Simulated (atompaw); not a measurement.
**PBE PAW (atompaw) dataset for Fe, scalar-relativistic all-electron reference.**

The input file (atompaw 4.2.0.5):

```
Fe 26
GGA-PBE scalarrelativistic loggrid 1500 logderivrange -3 5 201
4 4 3 0 0 0
4 1 0
3 2 6
0 0 0
c
c
c
v
c
c
v
v
2
2.30 2.20 2.20 2.20
y
1
n
y
1.65
n
y
2.4
n
custom polynom vanderbiltortho besselshape
bessel
0.90
2.30
2.30
2.30
1.90
1.90
PWSCFOUT
UPFDX 0.0125d0 UPFXMIN -7.d0 UPFZMESH 26.d0
END
```

Command:

```bash
atompaw < Fe.input > Fe.log
```

The program printed (summary file):

```
[... start of the log left out ...]
   Valence                  :     -141.04460654478169

 PAW parameters:
       lmax =            2
         rc =    2.3174068428655659
        irc =         1073
   rc_shape =    2.2048932958304786
    rc_vloc =    2.2048932958304786
    rc_core =    2.2048932958304786
   Vloc: truncated form - Vps(r)=A.sin(qr)/r for r<rc
   Projector type: polynomial pseudization + Vanderbilt ortho.
   Bessel compensation charge shape zeroed at   2.2049E+00

 Number of basis functions     6
 No.   n  nodes  l      Energy         Cp coeff         Occ
  1    4    3    0   -0.3889649E+00 -0.2324419E+01  0.2000000E+01
  2  999    4    0    0.1000000E+01  0.2616014E+00  0.0000000E+00
  3    4    2    1   -0.9740645E-01 -0.9548204E+04  0.0000000E+00
  4  999    3    1    0.1650000E+01 -0.2998525E+03  0.0000000E+00
  5    3    0    2   -0.5516024E+00  0.1899007E+01  0.6000000E+01
  6  999    1    2    0.2400000E+01 -0.1613799E+02  0.0000000E+00

 Eigenvalues of overlap operator (in the basis of projectors):
    1       -9.53893625E-02
    2        5.60842459E-01
    3        1.91389019E+00
    4        4.09626870E+00
    5        1.41505314E+02
    6        1.05881478E+03

The overlap operator has at least one negative eigenvalue!
It might be not positive definite...
Program is stopping.
This probably means that your projectors are too similar
or that your PAW basis is incomplete.
Advice: try to change your input parameters (f.i. : reference energies).
```

The run stopped because the overlap operator built from these waves and projectors is not positive definite.

The run took about 8.9 s on one core of a shared server CPU.
